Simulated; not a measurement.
Ligand exchange: SiH(CH3)(SiH3)F + SiH3(CH3) → SiH(CH3)(SiH3)2 + CH3F

Species: SiH(CH3)(SiH3)F, singlet; SiH3(CH3), singlet; SiH(CH3)(SiH3)2, singlet; CH3F (fluoromethane) `CF`, singlet. The partners trade F for SiH3: Si–F and C–SiH3 bonds give way to Si–SiH3 and C–F.

Shapes, held fixed at every level: PBE0-D4/def2-TZVP. Programs: an electronic-structure code. The zero-point and thermal change to 298 K, harmonic and unscaled (PBE0-D4/def2-TZVP), is +3.2 kJ/mol.

(1) Estimate ΔH(298 K) of this reaction.

Results:

(1) The highest level, CCSD(T)/CBS estimate, gives ΔH(298 K) = +223.0 kJ/mol; the levels span +202.6 to +231.5. The column of differences is taken from that level and isn't an error. No measured value is set beside it here. The CBS estimate extrapolates MP2 from def2-TZVPP and def2-QZVPP and adds CCSD(T) − MP2 in the triple-zeta set, cores frozen. Core time is wall time times threads, on shared x86 and Arm servers, and rough.

```tsv
level	kind	ΔH(298 K) (kJ/mol)	less CCSD(T)/CBS estimate	core time (sum over the molecules)
r2SCAN-D4/def2-TZVPP	meta-GGA	+216.5	-6.5	44 s
BHLYP-D4/def2-TZVPP	global hybrid	+221.6	-1.4	29 s
PBE0-D4/def2-TZVPP	global hybrid	+202.6	-20.4	29 s
wB97M-V/def2-TZVPP	range-separated hybrid	+224.3	+1.3	96 s
B2PLYP/def2-TZVPP	double hybrid	+225.2	+2.2	54 s
MP2/def2-TZVPP	perturbation theory	+231.5	+8.5	–
CCSD(T)/CBS estimate	coupled cluster or CI	+223.0	0.0	16 min
```

Time and hardware: 22 of the runs behind this (inputs of 5 to 14 atoms) took 0.7 s to 3.7 min of wall time each (median 4.3 s), on 2 to 4 threads of Arm Neoverse V2 or Intel Xeon Platinum 8488C (where recorded). Some hosts were shared with other jobs. The program was a development build.
